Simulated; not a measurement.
Polarisabilities and homonuclear dispersion coefficients (atomic units). Calculated with a radial shooting solver on a logarithmic mesh with Libxc functionals: scalar-relativistic Kohn-Sham, LDA (Slater exchange, Perdew-Wang correlation), spin-unpolarised, spherical densities, finite nucleus; Fermi nuclear charge, rms radius of each element as measured or else 0.836 A^(1/3) + 0.57 fm. Response by self-consistent Sternheimer equations with the Hartree and adiabatic LDA kernel, the relativistic mass of each level held fixed and spin-orbit coupling left out. For heavy and open-shell atoms this level of theory can miss by tens of per cent. "Uncoupled" leaves out the induced potential. Quadrupole and octupole values are given only where no p, d or f shell is open.

species,configuration,alpha1 (bohr^3),"alpha1, uncoupled",alpha2 (bohr^5),alpha3 (bohr^7),C6,C8,recommended alpha1
Hg,[Hg],33.77,68.38,245.6,3940,328.1,12500,33.91 +/- 0.34
Tl+,[Hg],19.33,38.69,89.20,936.8,155.7,3931,-
Pb2+,[Hg],12.95,25.32,44.11,350.7,89.96,1720,-
Bi3+,[Hg],9.389,17.94,25.41,163.6,57.58,890.3,-
Po4+,[Hg],7.149,13.38,16.05,87.13,-,-,-
At5+,[Hg],5.630,10.35,10.80,50.78,28.10,315.2,-
Rn6+,[Hg],4.546,8.224,7.599,31.60,20.78,204.7,-
Fr7+,[Hg],3.741,6.673,5.535,20.67,15.78,138.4,-
Ra8+,[Hg],3.126,5.506,4.141,14.07,12.24,96.59,-

Recommended values: Schwerdtfeger and Nagle, table of static dipole polarisabilities (2023 update), measured or computed.

Run times: 9 timed runs behind this took 1.4 to 1.6 s of wall time each (median 1.4 s), on one thread (processor not recorded).
